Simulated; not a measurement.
A set of 12 reactions (group exchange), with CCSD(T)/CBS values in kJ/mol:

```tsv
reaction	ΔE
`NC(F)[SiH3]` + `[F][GaH][Cl]` → `[F][Ga]([SiH3])[Cl]` + `NCF`	-57.7
`[F][GeH2][GaH2]` + `BO[SiH3]` → `BO[SiH2][GeH2][F]` + `[GaH3]`	31.3
`C=COCCCl` + `[SiH3][SiH3]` → `[SiH3][SiH2]CCl` + `C=COC`	-13.5
`CC(Cl)CCCl` + `F[SiH]1CS1` → `C[Si]1(F)CS1` + `ClCCCCl`	-41.0
`C[S][Al]([F])[SiH3]` + `N=C1OCO1` → `N=C1OC([SiH3])O1` + `C[S][AlH][F]`	30.8
`C[O][GeH]([Cl])[S]C` + `C[SiH2]S[SiH2]Cl` → `C[SiH2]S[SiH](C)Cl` + `C[O][GeH]([SH])[Cl]`	-68.4
`[SiH3]B(Cl)[SeH]` + `F[SiH3]` → `F[SiH2][SeH]` + `[SiH3]BCl`	19.8
`O[Si](O)(F)F` + `CCl` → `O[Si](F)(F)CCl` + H₂O	114.4
`C[C](=N)[SnH3]` + `OC(O)[SiH3]` → `O[CH]([SiH3])[SnH3]` + `CC(=N)O`	-54.2
`F[SiH]([SeH])O[SiH3]` + `F[SiH3]` → `F[SiH2][SeH]` + `F[SiH2]O[SiH3]`	-1.2
`F[SiH]([SeH])O[SiH3]` + `CO/C=C/F` → `CO/C=C\[SeH]` + `F[SiH](F)O[SiH3]`	-152.1
`CCC(C)N` + `CC(=O)CC(C)=O` → `CCC(C(C)=O)C(C)=O` + `CCN`	6.0
```

Gas-phase electronic energies from the program, PBE0-D4/def2-TZVP geometries. CBS: MP2 limit from def2 TZ/QZ plus the TZ coupled-cluster correction, frozen cores. This one scheme is used for every species. Double bonds are as drawn, so ΔE can hold a change between cis and trans. Functionals use def2-TZVPP. B3LYP here is the variant with VWN-RPA as its local correlation; programs differ in this. def2 core potentials past Kr. For Ga, Ge, Se, Sn outer-core shells are correlated without core-valence functions, which leaves a few kJ/mol of doubt a bond. Scalar relativity is left out up to krypton. One conformer a species, not always the lowest.

Problem. Give the mean, mean absolute and largest difference (level minus CCSD(T)/CBS, kJ/mol) for: PBE-D4, PBE0-D4, B3LYP-D4, ωB97X-V, B2PLYP, PBE, PBE0, HF/def2-TZVPP, MP2/def2-TZVPP, SCS-MP2/def2-TZVPP, CCSD(T)/def2-TZVPP, SCS-MP2/def2-QZVPP, MP2/CBS(def2), CCSD/CBS(def2). (An estimate is asked.)

Solution. The calculation gave: 
```tsv
level	mean	mean absolute	largest
PBE-D4	0.6	5.4	22.2
PBE0-D4	0.1	4.7	16.9
B3LYP-D4	-0.1	1.9	7.4
ωB97X-V	0.6	3.0	12.4
B2PLYP	0.3	2.3	8.5
PBE	1.1	5.6	20.5
PBE0	0.7	4.9	15.3
HF/def2-TZVPP	1.5	6.7	27.3
MP2/def2-TZVPP	-0.7	3.1	-12.5
SCS-MP2/def2-TZVPP	0.4	3.4	-11.2
CCSD(T)/def2-TZVPP	0.7	1.5	2.6
SCS-MP2/def2-QZVPP	-0.1	3.0	-11.3
MP2/CBS(def2)	-1.4	2.9	-9.9
CCSD/CBS(def2)	-0.1	1.3	-3.7
```

The largest T1 diagnostic in the set is 0.015, for `N=C1OC([SiH3])O1` (customary mark 0.02).

CCSD(T)/CBS is a level of theory with its own doubt, and the functionals carry their triple-zeta basis error, so these figures describe this set and don't rank the functionals.

Wall times of runs on species here (3 to 21 atoms): PBE-D4/def2-TZVPP single point (45 runs), 0.25 to 15 s each on 2 to 8 threads, plus one NVIDIA H100 GPU for 5 of the runs; wB97X-V/def2-TZVPP single point (45 runs), 0.5 to 19 s each on 2 to 8 threads, plus one NVIDIA H100 GPU for 5 of the runs; MP2/def2-QZVPP single point (38 runs), 3.7 to 47 s each on 2 to 8 threads, plus one NVIDIA H100 GPU for 6 of the runs; PBE0-D4/def2-TZVP vibrational analysis (29 runs), 0.8 s to 4 min each on 2 to 8 threads, plus one NVIDIA H100 GPU for one of the runs. They ran on various AMD EPYC, Arm Neoverse and Intel Xeon processors (where recorded). Some hosts and some GPUs were shared with other jobs. The program was a development build.
